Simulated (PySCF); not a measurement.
Species: Cr(CO)6, C6CrO6 (singlet state).
Bonds: Cr1–C2, Cr1–C4, Cr1–C6, Cr1–C8, Cr1–C10, Cr1–C12, C2–O3, C4–O5, C6–O7, C8–O9, C10–O11, C12–O13.

Theory: PBE0-D3(BJ)/def2-SVP geometry optimisation, gas phase in PySCF 2.14.0.

(1) Give the optimised bond lengths and angles.

## Answers

(1) 
| bond | length (Å) |
| --- | --- |
| Cr1–C2 and 5 like bonds | 1.888 |
| C2–O3 and 5 like bonds | 1.142 |

Bonds in one row agree within 0.01 Å and their mean is given. A selection of angles:
| angle | degrees |
| --- | --- |
| C2–Cr1–C4 | 179.9 |
| C2–Cr1–C6 | 90.1 |
| Cr1–C2–O3 | 179.9 |

Cr1 (chromium bonded to 6 C) is octahedral (the three widest angles are 180.0°, 179.9° and 179.9°, the others run from 89.9° to 90.1°). All 6 C–O bonds measure 1.142 Å. All 6 C–Cr bonds measure 1.888 Å.

Point group: Oh (tolerance 0.08 Å). Stationary, but not proved a minimum.
The closed-shell solution of the metal species wasn't tested for stability.

Run time: the PBE0-D3(BJ)/def2-SVP geometry optimisation behind this (13 atoms in its input) took 2.8 min (wall time) on one thread (processor not recorded).
